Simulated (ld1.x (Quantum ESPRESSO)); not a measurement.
Configuration tests for manganese (TM semilocal)

```json
{"Element": "Mn (Z = 25)", "Generator": "ld1.x (Quantum ESPRESSO) 7.5", "Type": "norm-conserving Troullier–Martins (semilocal form)", "Functional": "Wu–Cohen", "Relativity": "scalar-relativistic", "Frozen core": "[Ne]", "Valence charge": "15", "Reference configuration": "3s2 3p6 3d5 4s2 4p0", "Partial waves": "3s (bound): rc 1.05 bohr; 3p (bound): rc 0.85 bohr; 3d (bound): rc 1.20 bohr", "Local potential": "the d channel", "Core correction": "a·sin(br)/r model core inside 0.55 bohr"}
```

Occupied shells without a wave of their own: 4s. They enter only through the test configuration that unscreens the potential, and ld1.x also counts them in the model core charge.

Energies are relative to the spin-unpolarised reference configuration 3s2 3p6 3d5 4s2 4p0; without spin polarisation the order of configurations can differ from experiment.

ld1.x takes every shell without a wave as core, so the model core holds the 4s electrons as well and exchange and correlation see them twice. This cancels in the reference configuration, but the file is broken for other ones, and its errors say nothing about a proper core correction.

```tsv
valence configuration	charge	ΔE all-electron (eV)	error AE − PS (meV)
3s2 3p6 3d5 4s1 4p0	+1	8.446	-415
3s2 3p6 3d5 4s0 4p0	+2	23.925	-1524
3s2 3p6 3d4 4s0 4p0	+3	56.436	-2239
3s2 3p6 3d6 4s1 4p0	0	-0.365	-158
3s2 3p6 3d5 4s1 4p1	0	3.916	-212
3s2 3p6 3d3 4s0 4p0	+4	107.209	-2868
3s1 3p6 3d5 4s2 4p0	+1	93.316	-86
```

Time and hardware: the calculation behind this took 1.4 s of wall time on one thread (processor not recorded).
